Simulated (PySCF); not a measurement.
Labels have come off several samples. The candidates:

A. `C=C/N=C\CO`
B. `C1(C(C)(C)C)=C(Cl)N=NN=C1`
C. SMILES C1[C@@H](C(C)(C)C)[P@@H](=O)C1
D. acetylethylenimine (C1N(C(C)=O)C1)

Spectrum 1. 1H NMR (300 MHz, computed): δ 9.00 (s, 1H), 1.53 (s, 9H). 13C{1H} NMR (computed): δ 169.3 (C), 150.7 (CH), 144.7 (C), 35.1 (C), 28.1 (CH3).

Spectrum 2. 1H NMR (300 MHz, computed): δ 8.28 (m, 1H), 2.57 (m, 1H), 2.24 (m, 1H), 2.22 (m, 1H), 2.21 (m, 1H), 2.17 (m, 1H), 1.15 (s, 9H). 13C{1H} NMR (computed): δ 64.3 (CH), 34.6 (C), 33.1 (CH2), 29.6 (CH3), 22.7 (CH2).

Spectrum 3. 1H NMR (300 MHz, computed): δ 7.77 (q, J = 3.0 Hz, 1H), 7.32 (ddq, J = 16.8, 10.7, 3.4 Hz, 1H), 4.70 (t, J = 3.3 Hz, 2H), 4.15 (dd, J = 10.7, 1.1 Hz, 1H), 4.09 (dd, J = 16.8, 1.1 Hz, 1H), 0.52 (br s, 1H). 13C{1H} NMR (computed): δ 171.3 (CH), 150.3 (CH), 92.5 (CH2), 64.3 (CH2).

Spectrum 4. 1H NMR (300 MHz, computed): δ 2.18 (m, 2H), 2.15 (m, 2H), 2.06 (s, 3H). 13C{1H} NMR (computed): δ 174.9 (C), 25.4 (CH2), 25.3 (CH3), 24.2 (CH2).

- coordinates at the GFN2-xTB level
- σ from GIAO-PBE0/pcSseg-1
- J couplings at B3LYP/pcJ-1 (spin–dipole term left out of most H,H and C,H couplings)
- program: PySCF 2.14
- relativity neglected, averaged over atoms made equivalent by symmetry, fast rotation or ring inversion, one conformer, no solvent

References, each an isolated molecule treated in the same way: 1H (σ = 31.72 ppm) and 13C (σ = 186.93 ppm) against TMS. Multiplet labels drop J under 1 Hz and among equivalent protons, and merge close values. Unscaled 3J(H,H) run several per cent high. Splittings of carbon signals by F and P are missing where no couplings were computed. Where no couplings were computed, multiplicities follow the n + 1 count of equivalent neighbours, and m marks all less simple cases (inequivalent or close neighbours, rings, F or P nearby). Shifts are as computed. Against solution values, carbons near 30 ppm lie about +3 ppm off and those near 130 ppm about +5 ppm; carbons on Cl a further +6 ppm. Of 1211 compounds with measured shifts, 218 miss one by over three times the rms of a fit or turn the order of signals round; such compounds aren't used in these exercises. Groups on amide-type nitrogens are kept apart (slow C–N rotation). Carbons bonded to Cl come out too deshielded. OH and NH positions are gas-phase values without hydrogen bonding to other molecules.

Which spectrum belongs to which compound?

## Answers

1–B, 2–C, 3–A, 4–D.

- Spectrum 1 (B): 5 13C signals; δC 150.7 is an aromatic CH next to a ring nitrogen; δC 35.1 is a quaternary sp3 carbon on an aromatic ring.
- Spectrum 2 (C): 5 13C signals; δC 34.6 is a quaternary sp3 carbon; δC 29.6 is a methyl carbon.
- Spectrum 3 (A): 4 13C signals; δC 150.3 is an alkene CH; δC 64.3 is an sp3 CH2 bonded to O.
- Spectrum 4 (D): 4 13C signals; δC 174.9 is an amide carbonyl carbon; δC 25.4 is an aziridine ring carbon.

Wall times: PBE0/pcSseg-1 NMR shielding (4 runs, 13 to 24 atoms), 12 s to 2.6 min each; B3LYP/pcJ-1 indirect spin-spin coupling (13 atoms), 55 s. They ran on one thread of Arm Neoverse V1 or Arm Neoverse V2 (where recorded). This isn't a like-for-like benchmark. Some hosts were shared with other jobs, which can slow a run.
